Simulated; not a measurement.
Consider the cleavage of the Si–B bond: `[SiH3]B1CO1` + `O[Si]O` → `O[Si]O[SiH3]` + `B1CO1`.

Calculated with an electronic-structure code (gas phase, PBE0-D4/def2-TZVP geometries, no zero-point term in ΔE). CCSD(T)/CBS is the MP2 limit (def2-TZVPP, def2-QZVPP) plus CCSD(T) − MP2 in def2-TZVPP, frozen cores. This one scheme is used for every species. Functionals use def2-TZVPP. Each species was taken in one conformer, which may not be the lowest.

```tsv
species	PBE0-D4 energy (Eh)
`[SiH3]B1CO1`	-430.43499
`O[Si]O`	-441.00977
`O[Si]O[SiH3]`	-731.62479
`B1CO1`	-139.85390
```

(1) Work out ΔE.

Largest T1 diagnostic among the species: 0.016.

Answers

(1) ΔE = (-731.62479) + (-139.85390) − (-430.43499) − (-441.00977) = -0.03393 Eh = -89.1 kJ/mol. CCSD(T)/CBS gives -102.5 kJ/mol.

From r2SCAN to r2SCAN0 (25 % exact exchange), in def2-TZVPP and without D4, ΔE moves by −3.9 kJ/mol. Leaving LDA and LC-ωPBE aside and taking each functional with its dispersion term where it has one, the values, not all of them listed here, spread over 34.1 kJ/mol, from BHLYP-D4 to PBE-D4. In def2-TZVPP, CCSD(T) changes the Hartree–Fock value by +24.7 kJ/mol (the triples alone add +3.2 kJ/mol) and MP2 changes it by +17.4 kJ/mol.

Wall times of runs on species here: CCSD(T)/def2-QZVPP single point (2 runs), 14 s to 2.1 min each. They ran on 2 threads of AMD EPYC 7R13 (where recorded), plus one NVIDIA H100 GPU for one of the runs. Some shared hosts and GPUs; development build.
